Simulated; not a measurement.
Fr IV, configuration [Hg] 6p3 5f1 (not the ground configuration). Method: scalar-relativistic Kohn-Sham, PBEsol, spin-polarised, spherical densities, finite nucleus; open shells are filled with parallel spins first (spin-orbit coupling, left out, can overturn this in heavy ions); Fermi nuclear charge, rms radius 5.6951 fm; computed with a radial shooting solver on a logarithmic mesh with Libxc functionals.

Normalised radial functions P(r) = r R(r), r in bohr:

r	5p down	5f down
0.002623	0.0189	0.0000
0.003526	0.0302	0.0000
0.004779	0.0484	0.0000
0.006477	0.0764	0.0000
0.008778	0.1177	0.0000
0.0118	0.1732	0.0001
0.01599	0.2445	0.0003
0.02168	0.3183	0.0009
0.02938	0.3645	0.0024
0.0395	0.3337	0.0064
0.05353	0.1692	0.0161
0.07255	-0.1328	0.0376
0.09832	-0.4386	0.0791
0.1322	-0.4768	0.1439
0.1792	-0.0590	0.2250
0.2428	0.5600	0.2812
0.3291	0.6858	0.2509
0.4424	-0.0024	0.0990
0.5996	-0.9636	-0.1590
0.8126	-1.2978	-0.4334
1.101	-0.8919	-0.6245
1.481	-0.3622	-0.6855
2.007	-0.0797	-0.6321
2.72	-0.0086	-0.4964
3.686	-0.0004	-0.3143
4.955	0.0000	-0.1492
6.716	0.0000	-0.0457

5p down: eigenvalue -170.80 eV, 3 radial nodes at r = 0.0642, 0.184, 0.442 bohr, <r> = 0.846 bohr, 90 % of the charge inside 1.21 bohr. 5f down (empty): eigenvalue -14.938 eV, 1 radial node at r = 0.502 bohr, <r> = 2.14 bohr, 90 % of the charge inside 3.53 bohr.

Timing: the run behind this took 0.29 s of wall time on one thread (processor not recorded).
